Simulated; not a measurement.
Reaction (redistribution): `[CH3][Sn]([NH2])([F])[F]` + `C[Si](F)(Cl)C#N` → `[CH3][Sn]([F])([F])[C]#N` + `C[Si](N)(F)Cl`

Calculated with an electronic-structure code (gas phase, PBE0-D4/def2-TZVP geometries, no zero-point term in ΔE). CCSD(T)/CBS adds triple-zeta CCSD(T) − MP2 to the extrapolated MP2 energy (def2 sets, frozen cores). Elements past krypton have def2 core potentials. For Sn outer-core shells are correlated without core-valence functions, which leaves a few kJ/mol of doubt a bond. One conformer a species, not always the lowest.

`[CH3][Sn]([NH2])([F])[F]`:

```xyz
10

C    -1.058   -1.373    0.147
Sn    0.307    0.218    0.354
N     0.687    1.468   -1.162
F    -0.278    1.346    1.791
F     1.987   -0.518    0.922
H    -0.722   -2.034   -0.651
H    -2.042   -0.973   -0.092
H    -1.095   -1.919    1.089
H     0.589    2.434   -0.871
H     1.625    1.351   -1.526
```

`C[Si](F)(Cl)C#N`:

```xyz
9

C     0.632   -0.778   -0.783
Si   -0.100    0.676    0.058
F     1.014    1.719    0.480
Cl   -1.474    1.628   -1.087
C    -0.948    0.176    1.619
N    -1.472   -0.187    2.578
H     1.364   -1.261   -0.130
H    -0.146   -1.503   -1.032
H     1.131   -0.471   -1.704
```

`[CH3][Sn]([F])([F])[C]#N`:

```xyz
9

C    -0.649    0.267   -1.344
Sn    0.080    0.289    0.627
F     1.177    1.807    0.950
F    -1.328    0.458    1.892
C     1.212   -1.344    1.297
N     1.824   -2.275    1.591
H    -1.289   -0.605   -1.476
H     0.192    0.223   -2.033
H    -1.220    1.180   -1.505
```

`C[Si](N)(F)Cl`:

Z-matrix (Å, degrees):
```
C
Si 1 1.843
H 1 1.094 2 110.4
H 1 1.091 2 110.7 3 -120.2
H 1 1.092 2 110.5 3 119.3
N 2 1.692 1 112.2 3 58.3
F 2 1.599 1 107.3 3 -66.8
Cl 2 2.049 1 112.2 3 178.4
H 6 1.007 2 121.4 1 -47.6
H 6 1.006 2 121.3 1 159.9
```

```csv
species,MP2/def2-SVP energy (Eh)
`[CH3][Sn]([NH2])([F])[F]`,-508.08362
`C[Si](F)(Cl)C#N`,-980.34322
`[CH3][Sn]([F])([F])[C]#N`,-544.83496
`C[Si](N)(F)Cl`,-943.60661
```

Work out ΔE.

ΔE = (-544.83496) + (-943.60661) − (-508.08362) − (-980.34322) = -0.01473 Eh = -38.7 kJ/mol. CCSD(T)/CBS gives -39.8 kJ/mol.

Largest T1 diagnostic among the species: 0.014.

From BLYP to BHLYP (50 % exact exchange), in def2-TZVPP and without D4, ΔE moves by −12.8 kJ/mol. In def2-TZVPP, CCSD(T) changes the Hartree–Fock value by +9.7 kJ/mol (the triples alone add +1.9 kJ/mol) and MP2 changes it by +11.7 kJ/mol. Leaving LDA and LC-ωPBE aside and taking each functional with its dispersion term where it has one, the values, not all of them listed here, spread over 12.4 kJ/mol, from BHLYP-D4 to PBE-D4. LDA lies −4.5 kJ/mol from PBE without D4.

Wall-clock times of runs on species here (9 to 10 atoms): PBE-D4/def2-TZVPP single point (4 runs), 0.9 to 8.1 s each on 2 to 4 threads; LC-wPBE/def2-TZVPP single point (3 runs), 0.95 to 4.6 s each on 2 to 4 threads; BHLYP-D4/def2-TZVPP single point (4 runs), 1.1 to 8.1 s each on 2 to 4 threads; PBE0-D4/def2-TZVPP single point (4 runs), 1.1 to 11 s each on 2 to 4 threads; CCSD(T)/def2-TZVPP single point (4 runs), 3.7 s to 2 min each on 2 to 4 threads, plus one NVIDIA H100 GPU for 2 of the runs; PBE0-D4/def2-TZVP vibrational analysis (4 runs), 55 s to 3.4 min each on 2 to 4 threads, plus one NVIDIA H100 GPU for 2 of the runs. They ran on AMD EPYC 7R13 or AMD EPYC 9R45 (where recorded). Some hosts and some GPUs were shared with other jobs. The program was a development build.
